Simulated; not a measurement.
Consider the hydrogenolysis of the Al–C bond: `[SiH3]O[CH2][AlH][Cl]` + H₂ → `[AlH2][Cl]` + `CO[SiH3]`.

Gas-phase electronic energies from the program, PBE0-D4/def2-TZVP geometries. CCSD(T)/CBS is the MP2 limit (def2-TZVPP, def2-QZVPP) plus CCSD(T) − MP2 in def2-TZVPP, frozen cores. This one scheme is used for every species. DFT in def2-TZVPP. One conformer a species, not always the lowest.

`[SiH3]O[CH2][AlH][Cl]`:

```xyz
11

Si    0.502    0.747   -1.316
O     0.888    1.115    0.221
C    -0.011    0.537    1.203
Al   -0.382   -1.343    0.642
Cl   -2.393   -1.957    0.444
H    -0.654    1.492   -1.869
H     0.026   -0.712   -1.254
H     1.686    0.826   -2.196
H     0.505    0.586    2.166
H    -0.907    1.162    1.293
H     0.740   -2.453    0.666
```

H₂:

Cartesian coordinates in Å:
```
H -0.034 -0.353 -0.115
H 0.034 0.353 0.115
```

`[AlH2][Cl]`:

Cartesian coordinates in Å:
```
Al -0.043 0.097 0.121
Cl 0.520 -1.167 -1.456
H 1.104 0.690 1.022
H -1.581 0.380 0.313
```

`CO[SiH3]`:

Z-matrix (Å, degrees):
```
C
O 1 1.408
H 1 1.091 2 108.3
H 1 1.096 2 111.5 3 119.2
H 1 1.096 2 111.5 3 -119.2
Si 2 1.642 1 122.4 3 -179.7
H 6 1.481 2 106.5 1 179.8
H 6 1.490 2 110.9 1 59.7
H 6 1.490 2 110.9 1 -60.1
```

Is it downhill or uphill in electronic energy at CCSD(T)/CBS, and by how much? (An estimate is asked.)

Computed: Downhill: ΔE = -6.6 kcal/mol.

What do these levels give: PBE-D4, PBE0-D4, r2SCAN, PBE0, CCSD(T)/def2-TZVPP, MP2/CBS(def2)? (Best estimate.)

Computed: PBE-D4 -4.0, PBE0-D4 -5.9, r2SCAN -5.4, PBE0 -7.8, CCSD(T)/def2-TZVPP -7.3, MP2/CBS(def2) -5.5 kcal/mol.

Largest T1 diagnostic among the species: 0.011.

The D4 term adds +3.4 kcal/mol with B3LYP and +1.9 kcal/mol with PBE0; it sums over pairs of atoms, weighted by their polarisabilities, and B3LYP, whose exchange is more repulsive, gets the larger term. In def2-TZVPP, CCSD(T) changes the Hartree–Fock value by +10.9 kcal/mol (the triples alone add +2.0 kcal/mol) and MP2 changes it by +12.0 kcal/mol. From PBE to PBE0 (25 % exact exchange), in def2-TZVPP and without D4, ΔE moves by −1.7 kcal/mol.

B3LYP here is the variant with VWN-RPA as its local correlation; programs differ in this.

Wall-clock times of runs on species here (2 to 11 atoms): PBE-D4/def2-TZVPP single point (4 runs), 0.1 to 2.5 s each; PBE0-D4/def2-TZVPP single point (4 runs), 0.05 to 3.3 s each; CCSD(T)/def2-QZVPP single point (2 runs), 0.15 to 4.3 s each; PBE0-D4/def2-TZVP relaxation (4 runs), 0.15 to 42 s each; MP2/def2-QZVPP single point (2 runs), 16 to 20 s each; CCSD(T)/def2-TZVPP single point (4 runs), 0.1 s to 2.3 min each. They ran on 2 to 4 threads of Arm Neoverse V1 or Arm Neoverse V2 (where recorded). Some hosts were shared with other jobs. The program was a development build.
